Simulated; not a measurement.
Consider the isomerisation: `CN(C)N[SiH3]` → `CC(N)[SiH2]N`.

Computed with an electronic-structure code on PBE0-D4/def2-TZVP structures; ΔE is electronic, products minus reactants. CBS: MP2 limit from def2 TZ/QZ plus the TZ coupled-cluster correction, frozen cores. Functionals use def2-TZVPP. B3LYP here is the variant with VWN-RPA as its local correlation; programs differ in this. One conformer a species, not always the lowest.

```
             level  ΔE (kJ/mol)  difference from CCSD(T)/CBS
            PBE-D4       -156.2                         12.5
         r2SCAN-D4       -162.8                          5.9
           PBE0-D4       -161.2                          7.5
          B3LYP-D4       -155.1                         13.6
           ωB97X-V       -155.9                         12.8
           ωB97M-V       -164.9                          3.8
            B2PLYP       -160.3                          8.4
               PBE       -155.9                         12.8
            r2SCAN       -162.9                          5.8
              PBE0       -161.0                          7.7
             B3LYP       -154.4                         14.3
     HF/def2-TZVPP       -154.5                         14.2
    MP2/def2-TZVPP       -171.0                         -2.3
SCS-MP2/def2-TZVPP       -163.2                          5.5
   CCSD/def2-TZVPP       -163.7                          5.0
CCSD(T)/def2-TZVPP       -163.2                          5.5
     HF/def2-QZVPP       -154.4                         14.3
    MP2/def2-QZVPP       -174.1                         -5.4
SCS-MP2/def2-QZVPP       -166.6                          2.1
      HF/CBS(def2)       -154.4                         14.3
     MP2/CBS(def2)       -176.5                         -7.8
    CCSD/CBS(def2)       -169.1                         -0.4
       CCSD(T)/CBS       -168.7                            0
```

Largest T1 diagnostic among the species: 0.010.

In def2-TZVPP, CCSD(T) changes the Hartree–Fock value by −8.8 kJ/mol (the triples alone add +0.4 kJ/mol) and MP2 changes it by −16.5 kJ/mol. From PBE to PBE0 (25 % exact exchange), in def2-TZVPP and without D4, ΔE moves by −5.0 kJ/mol.

CCSD(T)/CBS has its own doubt, a few kJ/mol and more with outer-core shells, so smaller differences from it don't rank the levels.

Wall-clock times of runs on species here (15 atoms): PBE-D4/def2-TZVPP single point (2 runs), 2.8 to 3.3 s each; r2SCAN-D4/def2-TZVPP single point (2 runs), 5.5 to 6 s each; B3LYP-D4/def2-TZVPP single point (2 runs), 5.5 to 6.5 s each; wB97M-V/def2-TZVPP single point (2 runs), 13 to 15 s each; MP2/def2-QZVPP single point (2 runs), 31 to 39 s each; CCSD(T)/def2-TZVPP single point (2 runs), 12 to 15 min each. They ran on 4 threads of Arm Neoverse V1 or Arm Neoverse V2. The hosts were shared with other jobs. The program was a development build.
